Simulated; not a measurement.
Input:
A basis named .json is the Basis Set Exchange file of that set.

Input:
```yaml
crystal:
  periodic: [false, false, false]
  atoms:
    - {symbol: Y, position_ang: [0.46271799, 0.32774803, -0.25988959]}
    - {symbol: O, position_ang: [-0.56370607, 1.57863538, -1.16077715]}
    - {symbol: Cl, position_ang: [-0.79625606, -1.49477978, 1.14246537]}
basis:
  gaussian:
    orbitals: def2-TZVPP
    fitting: {mean_field: def2-universal-jkfit, correlation: def2-TZVPP-RIFIT.json}
total_charge: -1
magnetization: {spin_polarized: true, initial_magnetization: 1}
correlation: {method: mp2, electrons: outside_noble_gas}
```

Q: What final total energy does it print?

A: -572.95075 Eh (RI-MP2/def2-TZVPP). The basis has 129 functions.

The spin state was set by rule; other spins were not relaxed.
